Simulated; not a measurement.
The numbers below are computed, except where a source is named.
Problem. The francium ion Fr2+, configuration [Hg] 6p5 (the NIST ground configuration). Code: a radial shooting solver on a logarithmic mesh with Libxc functionals. Model: scalar-relativistic Kohn-Sham, PBE, spin-polarised, spherical densities, finite nucleus; open shells are filled with parallel spins first (spin-orbit coupling, left out, can overturn this in heavy ions); Fermi nuclear charge, rms radius 5.6951 fm. Some entries of the table are withheld. Estimate them.

orbital  occ.  eigenvalue (eV)  <r^2> (bohr^2)
1s up       1        -101325.2       0.0003057
1s down     1        -101325.1       0.0003057
2s up       1        -18551.74        0.004600
2s down     1        -18551.73        0.004600
2p up       3        -15692.37        0.004005
2p down     3        -15692.35        0.004005
3s up       1        -4588.684         0.02949
3s down     1        -4588.667         0.02949
3p up       3        -3782.345         0.03102
3p down     3        -3782.326         0.03102
3d up       5        -3020.203         0.02575
3d down     5        -3020.185         0.02575
4s up       1        -1122.459          0.1384
4s down     1        -1122.431          0.1384
4p up       3        -858.3967          0.1597
4p down     3        -858.3670          0.1597
4d up       5        -571.6920          0.1764
4d down     5        -571.6588          0.1764
4f up       7        -260.4818          0.1863
4f down     7        -260.4454          0.1863
5s up       1        -237.7562          0.6288
5s down     1        -237.6783          0.6288
5p up       3              (1)          0.8065
5p down     3              (2)          0.8061
5d up       5         -73.7858           1.218
5d down     5         -73.6471           1.213
6s up       1         -44.1264           3.371
6s down     1         -43.4803           3.358
6p up       3         -27.1596           5.164
6p down     2         -26.4318           5.201

Solution. 
(1) 5p up eigenvalue (eV): -159.7593
(2) 5p down eigenvalue (eV): -159.6848

Run time: the run behind this needed 1.5 s (wall time) on one thread (processor not recorded).
